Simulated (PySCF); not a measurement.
Spinor energies of Np⁴⁺ (neptunium, charge +4)

Start: [Rn] 5f3; 5f5/2 filled at m_j = +1/2, +3/2, +5/2. Calculated with PySCF 2.14 in dyall-v2z (26s23p17d12f2g, 282 functions): generalised Hartree-Fock with the X2C-1e Hamiltonian and a Gaussian nucleus; one run each with spin-orbit coupling (SO) switched off, then screened by Boettger's factors.

```
spinor shell  electrons  ε, spin-free (eV)  ε, screened SO (eV)  weight of nominal j (screened SO)  rms radius, screened SO (bohr)
       1s1/2          2          -119467.2            -119381.7                              1.000                          0.0150
       2s1/2          2           -22644.1             -22616.5                              1.000                          0.0609
       2p1/2          2           -18811.1             -21796.8                              1.000                          0.0509
       2p3/2          4           -18811.1             -17756.4                              1.000                          0.0606
       3s1/2          2            -5855.8              -5846.4                              1.000                           0.155
       3p1/2          2            -4781.6              -5474.0                              1.000                           0.147
       3p3/2          4            -4781.6              -4529.4                              1.000                           0.167
       3d3/2          4            -3834.3              -3945.6                              1.000                           0.145
       3d5/2          6            -3834.3              -3753.9                              1.000                           0.150
       4s1/2          2            -1579.0              -1575.5                              1.000                           0.334
       4p1/2          2            -1222.7              -1405.8                              1.000                           0.334
       4p3/2          4            -1222.7              -1154.7                              1.000                           0.371
       4d3/2          4            -857.15              -883.93                              1.000                           0.370
       4d5/2          6            -857.15              -836.60                              1.000                           0.381
       4f5/2          6            -472.91              -478.42                              0.999                           0.372
       4f7/2          8            -472.91              -465.54                              0.999                           0.377
       5s1/2          2            -398.66              -397.43                              1.000                           0.695
       5p1/2          2            -284.96              -329.01                              1.000                           0.724
       5p3/2          4            -284.96              -267.95                              1.000                           0.802
       5d3/2          4            -158.49              -165.52                              0.976                           0.904
       5d5/2          6            -158.49              -152.71                              0.984                           0.928
       6s1/2          2            -97.239              -96.972                              1.000                            1.52
       6p1/2          2            -65.459              -74.418                              0.994                            1.65
       6p3/2          4            -65.459              -62.056                              0.997                            1.86
       5f5/2          3            -50.211              -50.192                              0.911                            1.35
```

```
   quantity     spin-free   screened SO
E (hartree)  -28736.09211  -28827.78802
        M_J           9/2           9/2
       ⟨J²⟩        27.760        25.659
       ⟨L²⟩        42.008        40.457
       ⟨S²⟩         3.753         3.701
```

The determinant has a definite M_J but mixes levels of different J.

Each row is a mean over spinors that exchange with the open shell spreads, by up to 7.972 eV (5d3/2).

Breit and QED terms are absent; they matter most for the inner s and p1/2 levels.

Densities and radii are taken from the X2C orbitals without a picture-change correction, which distorts them close to the nucleus.

Without spin-orbit coupling the j labels of p, d and f shells carry no meaning; the spin-free column gives the mean over the occupied spinors of each nl shell, and its ⟨J²⟩ belongs to a mixture of degenerate components.

Time and hardware: of two timed runs behind this, the shorter took 27 s of wall time and the longer 80 s, on 8 threads of Intel Xeon 6975P-C. The hosts were shared with other jobs. Work shared with other runs, such as the integrals, isn't counted.
